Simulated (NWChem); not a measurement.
```csv
,SMILES,formula,geometry optimised at
A,[Cl][Hf](=[S])[CH3],CH3ClHfS,PBE-D3(BJ)/def2-SVP
B,[F][ZnH],ZnHF,PBE0/def2-SVP
C,N1[C@H](C)B(C=1)F,C3H5BFN,PBE0/def2-SVP
D,FC1=C(OCO1)F,C3H2F2O2,PBE0/def2-SVP
```

### Question
Rank by dipole moment, lowest first, as NWChem gives it at B97-2/def2-SVP; def2 core potentials past Kr. Flexible species stand in one conformer each, which need not be the lowest.

### Answer
C (0.74 D), D (1.63 D), B (2.01 D), A (5.85 D)
